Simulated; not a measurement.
A nucleus of charge 111.9 with 112 electrons, configuration [Rn] 5f14 6d10 7s2.

All-electron calculation, scalar-relativistic Kohn-Sham, r2SCAN, spin-unpolarised, spherical densities, finite nucleus; meta-GGA in the generalised Kohn-Sham scheme; Fermi nuclear charge, rms radius 6.07 fm (estimated from 0.836 A^(1/3) + 0.57 fm). Program: a radial shooting solver on a logarithmic mesh with Libxc functionals.

Energy parts (hartree):
total: -46801.3697
kinetic: 61886.6325
electron-nucleus: -124697.7676
Hartree: 16690.7074
exchange-correlation: -680.9420

Orbitals (lengths in bohr, moments of r in powers of bohr; r(max) is where P^2 peaks):
orbital  occ.  eigenvalue (hartree)      <r^4>    r(max)       <r>
1s          2             -7050.876  6.261e-08  0.005281  0.009825
2s          2             -1436.141  7.620e-06   0.03435   0.04125
2p          6             -1079.658  9.263e-06   0.03188   0.04160
3s          2             -385.2641  0.0002713   0.09945    0.1077
3p          6             -289.9559  0.0004036    0.1080    0.1174
3d         10             -231.7974  0.0003268   0.08964    0.1084
4s          2             -110.0808   0.005061    0.2206    0.2298
4p          6             -79.19269   0.008221    0.2468    0.2577
4d         10             -56.97157    0.01004    0.2497    0.2664
4f         14             -36.35340   0.009172    0.2108    0.2531
5s          2             -28.35054    0.07438    0.4409    0.4554
5p          6             -18.16057     0.1352    0.5044    0.5261
5d         10             -10.06684     0.2322    0.5544    0.5932
6s          2              -4.98137      1.327    0.8758    0.9332
5f         14              -2.63748     0.5840    0.6130    0.7112
6p          6              -2.24837      3.500     1.064     1.174
7s          2              -0.32019      75.79     2.082     2.462
6d         10              -0.27031      24.78     1.394     1.759

The highest occupied level is 6d at -7.355 eV. Summed over all electrons, <r^2> = 78.67 bohr^2, which gives a Langevin (diamagnetic) susceptibility term of -62.3 x 10^-6 cm^3/mol. The density falls to 0.001 e/bohr^3 at r = 4.30 bohr.

The run behind this took 0.22 s (wall time) on one thread (processor not recorded).
